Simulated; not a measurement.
C2H3NSi, SMILES `[C-]#[N+][C][SiH3]` (lower triplet) (charge 0, multiplicity 3). This triplet lies 0.57 eV below the relaxed singlet at the level B3LYP/cc-pVTZ // PBE0-D3(BJ)/def2-TZVP.

Level of theory: BLYP/cc-pVTZ // PBE0-D3(BJ)/def2-TZVP.

Input:
```yaml
crystal:
  periodic: [false, false, false]
  atoms:
    - { symbol: C, position_ang: [3.071077, -0.572734, -0.163326] }
    - { symbol: N, position_ang: [1.894342, -0.387078, 0.039191] }
    - { symbol: C, position_ang: [0.676386, -0.206399, 0.301959] }
    - { symbol: Si, position_ang: [-1.068299, 0.210738, 0.007636] }
    - { symbol: H, position_ang: [-1.738993, 0.280281, 1.325915] }
    - { symbol: H, position_ang: [-1.687888, -0.847813, -0.828587] }
    - { symbol: H, position_ang: [-1.146625, 1.523007, -0.682787] }
basis:
  gaussian: { orbitals: cc-pVTZ }
hamiltonian:
  xc: blyp
magnetization:
  spin_polarized: true
  initial_magnetization: 2
```

Output:

```
Functional definition: BLYP
958 factors; their error is unknown
mean field evaluation 1: about -11481.4368 eV, gradient 3.4e1 eV
mean field evaluation 2: about -11474.5185 eV, gradient 5.1e1 eV
mean field evaluation 4: about -11486.1888 eV, gradient 5.1e0 eV
mean field evaluation 8: about -11486.3462 eV, gradient 1.9e-1 eV
mean field evaluation 16: about -11486.3140 eV, gradient 1.9e-4 eV
mean field -11486.31399113 eV, -422.1142534709 hartree, gradient 1.5e-5 eV, S^2 2.015332; 0 other end points of the search recorded, 0 dependent functions left out
reference -11486.31436475 eV, -422.1142672011 hartree; 19, 17 occupied and 147, 149 virtual orbitals, 958 factors
Total energy: -11486.31436475 eV, -422.1142672011 hartree
```
